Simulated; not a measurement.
# Which method gave which barrier?

Saddle point of CH6ClNSi, closed shell (CH₆ClNSi ([CH3][NH][SiH2][Cl]) → CH₅N ([CH3][NH2]) + SiHCl ([SiH][Cl]) (still joined by a long Si–N bond); bonds formed: N2–H4; bonds broken: Si1–H4; bonds weakened to dative contacts: Si1–N2), PBE0-D4/def2-TZVP structure:

```xyz
10
angstrom
Si -0.8996 1.3235 0.0733
N 0.1282 -0.0527 -0.6059
C 0.4052 -1.2019 0.2374
H -1.2535 -0.0480 -0.7036
H -0.5556 2.3789 -0.9284
Cl -0.0295 2.0055 1.8477
H 0.8214 0.0914 -1.3337
H 1.2687 -1.0260 0.8838
H -0.4615 -1.3691 0.8868
H 0.5760 -2.1018 -0.3572
```

Computed with an electronic-structure code (basis: def2-TZVPP, with def2-QZVPP for the basis limit); correlated methods freeze the cores. Extrapolation: Hartree–Fock as exp(−7.88 √X), correlation as X^−2.97. Four methods, as single points on the PBE0-D4 structures, gave these electronic barriers from the start structure: 241.5, 285.6, 303.6, 382.5 kJ/mol.

Q: The methods were, in alphabetical order, HF, MP2, PBE0-D4, SPW92. Which gave which? (A judgement: the text doesn't fix the answer.)

A: By the calculation: SPW92 241.5; PBE0-D4 285.6; MP2 303.6; HF 382.5 kJ/mol. For comparison, CCSD(T) at an estimated basis limit (MP2 extrapolated from triple and quadruple zeta, plus CCSD(T) − MP2 in triple zeta) gives 301.6 kJ/mol.

The T1 diagnostic stays at or below 0.013. The restricted Hartree–Fock reference is unstable towards an unrestricted one at one or more of these structures.

Losses and insertions of silylenes and their heavier kin drive the gas-phase chemistry of silicon and germanium vapour deposition.

Labels in which every atom is bracketed show which atoms are joined, not bond orders.

For scale, one of the runs: CCSD(T)/def2-TZVPP, 230 basis functions, launched by `dft run in.yaml --threads 4 --pin off --events-out ev --progress --plain --max-ram 9574MiB`. The run took 21 s on 4 CPU threads of an AMD EPYC 9R45 (shared host), with 3.8 GiB of host memory at its peak.
